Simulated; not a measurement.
Computed with an electronic-structure code on PBE0-D4/def2-TZVP structures; ΔE is electronic, products minus reactants. CCSD(T)/CBS adds triple-zeta CCSD(T) − MP2 to the extrapolated MP2 energy (def2 sets, frozen cores). Functionals use def2-TZVPP. One conformer a species, not always the lowest.

Reaction (redistribution): `FCO[SiH2]F` + `C[CH2][Al]([NH2])[OH]` → `O[SiH2]OCF` + `C[CH2][Al]([NH2])[F]`

`FCO[SiH2]F`:

Cartesian coordinates in Å:
```
F -1.227 -1.414 0.532
C -1.296 -0.043 0.458
O -0.406 0.433 -0.477
Si 1.206 0.146 -0.553
F 1.879 0.548 0.837
H -2.306 0.224 0.141
H -1.072 0.345 1.457
H 1.510 -1.280 -0.785
H 1.712 1.040 -1.610
```

`C[CH2][Al]([NH2])[OH]`:

Z-matrix (Å, degrees):
```
C
C 1 1.529
H 1 1.094 2 111.7
H 1 1.094 2 112.2 3 -120.1
H 1 1.094 2 111.7 3 119.7
Al 2 1.950 1 115.3 3 -59.9
H 2 1.097 1 110.2 3 177.5
H 2 1.097 1 110.2 3 62.7
O 6 1.701 2 118.6 1 179.8
N 6 1.772 2 120.7 1 -0.2
H 9 0.954 6 124.7 2 180.0
H 10 1.007 6 123.5 2 0.1
H 10 1.006 6 126.6 2 -180.0
```

`O[SiH2]OCF`:

Z-matrix (Å, degrees):
```
Si
O 1 1.653
O 1 1.640 2 111.8
H 1 1.475 2 111.6 3 -117.3
H 1 1.480 2 103.2 3 120.7
C 2 1.373 1 125.6 3 56.3
H 3 0.958 1 118.2 2 71.4
F 6 1.376 2 110.5 1 68.0
H 6 1.092 2 108.5 1 -174.3
H 6 1.096 2 111.9 1 -51.0
```

`C[CH2][Al]([NH2])[F]`:

Z-matrix (Å, degrees):
```
C
C 1 1.529
H 1 1.094 2 111.7
H 1 1.094 2 112.0 3 -120.1
H 1 1.094 2 111.7 3 119.8
Al 2 1.947 1 115.0 3 -59.9
H 2 1.097 1 110.3 3 177.6
H 2 1.097 1 110.3 3 62.6
F 6 1.656 2 120.4 1 179.9
N 6 1.762 2 123.1 1 -0.1
H 10 1.006 6 124.5 2 -0.0
H 10 1.007 6 125.1 2 -180.0
```

Question: Is it downhill or uphill in electronic energy at CCSD(T)/CBS, and by how much? (An estimate is asked.)

Answer: Computed: Downhill: ΔE = -0.14 eV.

Question: What do these levels give: PBE-D4, r2SCAN-D4, ωB97X-V, ωB97M-V, HF/def2-QZVPP, MP2/def2-QZVPP? (Best estimate.)

Answer: The calculation gave: PBE-D4 -0.16, r2SCAN-D4 -0.15, ωB97X-V -0.15, ωB97M-V -0.15, HF/def2-QZVPP -0.12, MP2/def2-QZVPP -0.14 eV.

Largest T1 diagnostic among the species: 0.012.

Wall times of runs on species here (9 to 13 atoms): PBE-D4/def2-TZVPP single point (4 runs), 1.9 to 3.4 s each; r2SCAN-D4/def2-TZVPP single point (4 runs), 3.3 to 7 s each; B97M-V/def2-TZVPP single point (3 runs), 6.5 to 8.5 s each; wB97M-V/def2-TZVPP single point (4 runs), 8 to 15 s each; PBE0-D4/def2-TZVP relaxation (4 runs), 17 s to 2.8 min each; CCSD(T)/def2-TZVPP single point (4 runs), 1.7 to 3.5 min each. They ran on 4 threads of various Arm Neoverse processors (where recorded). Some hosts were shared, and the program was a development build.
